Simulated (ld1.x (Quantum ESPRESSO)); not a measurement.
## How hard is this Th TM potential?

```
Element                 : Th
Generator               : ld1.x (Quantum ESPRESSO) 7.5
Type                    : norm-conserving Troullier–Martins (Kleinman–Bylander form)
Functional              : PBE
Relativity              : scalar-relativistic
Frozen core             : [Rn]
Valence charge          : 4
Reference configuration : 5f0 6d2 7s1 7p0 (charge +1)
Partial waves           : 7s (bound): rc 3.40 bohr; 7p (bound, empty): rc 3.35 bohr; 6d (bound): rc 2.50 bohr; 5f (bound, empty): rc 1.35 bohr
Local potential         : all-electron potential smoothed inside 2.65 bohr (lloc = -2)
Core correction         : Bessel-smoothed model core inside 0.85 bohr
```

The pseudo-atom Hamiltonian at the reference potential is diagonalised in spherical Bessel functions j_l(qr) that vanish at 20 bohr, with q² up to the cutoff. All-electron valence levels (Ry): 7s -0.6950, 7p -0.4033, 6d -0.6359, 5f -0.7191.

Task: How do the lowest levels (Ry) of each channel move with the cutoff, and are there ghosts?

Result:

| cutoff (Ry) | s #1 | s #2 | p #1 | d #1 | f #1 | Σ f·Δε (mRy) |
| --- | --- | --- | --- | --- | --- | --- |
| 8 | -1.1807 | -0.6946 | -0.3964 | -0.6333 | -0.0979 | 5.6 |
| 10 | -1.1904 | -0.6949 | -0.3991 | -0.6348 | -0.0988 | 2.3 |
| 12 | -1.1907 | -0.6949 | -0.4012 | -0.6349 | -0.0996 | 2.2 |
| 15 | -1.1914 | -0.6950 | -0.4020 | -0.6351 | -0.1008 | 1.6 |
| 18 | -1.1924 | -0.6950 | -0.4023 | -0.6357 | -0.1020 | 0.4 |
| 21 | -1.1925 | -0.6950 | -0.4027 | -0.6358 | -0.1038 | 0.1 |
| 25 | -1.1925 | -0.6950 | -0.4032 | -0.6358 | -0.1089 | 0.1 |
| 400 | -1.1925 | -0.6950 | -0.4033 | -0.6359 | -0.7191 | 0.0 |

Result: ghost states, extra bound levels that the all-electron valence spectrum of the same l lacks: s at -16.2 eV, p at -4.1 eV (a true bound ghost makes a file unfit for plane-wave use); 10 mRy is reached at 8 Ry and 1 mRy at 18 Ry.

The cutoffs count occupied waves only; the empty 5f level needs 100 Ry at the loose tolerance. 2 of 7 tests not solved or not reliable.

Run time: the calculation behind this took 7 s (wall time) on one thread (processor not recorded).
